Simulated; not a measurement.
Geometry optimisation, DFT PBEsol, scalar-relativistic, plane waves, PAW.

input.yaml

```yaml
crystal:
  lattice:
    - [5.727565, 0.0, 0.0]
    - [4.295674, 7.440325, 0.0]
    - [0.0, 0.0, 16.676537]
  atoms:
    - { symbol: Al, position: [0.1666667, 0.1111111, 0.0599645] }
    - { symbol: Al, position: [0.6666667, 0.1111111, 0.0599645] }
    - { symbol: Al, position: [0.1666667, 0.4444444, 0.0599645] }
    - { symbol: Al, position: [0.6666667, 0.4444444, 0.0599645] }
    - { symbol: Al, position: [0.1666667, 0.7777778, 0.0599645] }
    - { symbol: Al, position: [0.6666667, 0.7777778, 0.0599645] }
    - { symbol: Al, position: [-0.1666667, 0.2222222, 0.2001776] }
    - { symbol: Al, position: [0.3333333, 0.2222222, 0.2001776] }
    - { symbol: Al, position: [-0.1666667, 0.5555556, 0.2001776] }
    - { symbol: Al, position: [0.3333333, 0.5555556, 0.2001776] }
    - { symbol: Al, position: [-0.1666667, 0.8888889, 0.2001776] }
    - { symbol: Al, position: [0.3333333, 0.8888889, 0.2001776] }
    - { symbol: Al, position: [0.0, 0.0, 0.3403906] }
    - { symbol: Al, position: [0.5, 0.0, 0.3403906] }
    - { symbol: Al, position: [0.0, 0.3333333, 0.3403906] }
    - { symbol: Al, position: [0.5, 0.3333333, 0.3403906] }
    - { symbol: Al, position: [0.0, 0.6666667, 0.3403906] }
    - { symbol: Al, position: [0.5, 0.6666667, 0.3403906] }
    - { symbol: H, position: [0.7491152, 0.4916196, 0.3811665] }
basis:
  ecutwfc: 420.0
kpoints:
  mp_grid: { grid: [5, 4, 1] }
hamiltonian:
  xc: pbesol
scf:
  occupations: { method: gaussian, width: 0.15 }
  lower_state_search: "off"
relax:
  f_tol: 0.03
  max_steps: 60
  adjacent_minimum: "off"
  constraints: [{ sites: [0, 1, 2, 3, 4, 5] }]
```

Run as:

```bash
$ dft run input.yaml --threads 2 --pin off --max-ram 5120MiB --backend cpu --events-out ev --progress --plain --runs-dir out
```

Task: Where does it end, and by what steps?

Result: The forces met the threshold. The force dipped under the threshold on the way, but the program's further checks kept it going. Limits of this set-up: coarse k mesh, thin slab, slab without dipole correction, odd electron count without spin. After 7 steps the energy has fallen by 0.581 eV; H19 moved furthest, 0.76 Å.

```
step  energy less start (eV)  largest force component (eV/Å)  accepted
   0                  0.0000                           1.677       yes
   1                 -0.3988                           0.788       yes
   2                 -0.5042                           0.148       yes
   3                 -0.5295                           0.110       yes
   4                 -0.5618                           0.119       yes
   5                 -0.5762                           0.119       yes
   6                 -0.5810                           0.020       yes
   7                 -0.5810                           0.020       yes
```

```xyz
19
Lattice="5.7276 0.0000 0.0000 4.2957 7.4403 0.0000 0.0000 0.0000 16.6765" Properties=species:S:1:pos:R:3
Al 1.432 0.827 1.000
Al 4.296 0.827 1.000
Al 2.864 3.307 1.000
Al 5.728 3.307 1.000
Al 4.296 5.787 1.000
Al 7.159 5.787 1.000
Al -0.002 1.664 3.311
Al 2.873 1.632 3.276
Al 1.434 4.126 3.323
Al 4.296 4.120 3.333
Al 2.867 6.587 3.306
Al 5.721 6.628 3.285
Al -0.007 0.004 5.613
Al 2.875 -0.028 5.607
Al 1.492 2.416 5.585
Al 4.245 2.409 5.590
Al 2.860 4.934 5.618
Al 5.729 5.037 5.592
H 5.737 3.299 6.392
```

Whether the end is a true minimum wasn't checked by a vibrational analysis.

The run took 84 s on 2 threads of Intel(R) Xeon(R) Platinum 8259CL CPU @ 2.50GHz (Skylake/Cascade Lake), with other jobs on the host, peak memory 0.98 GiB.
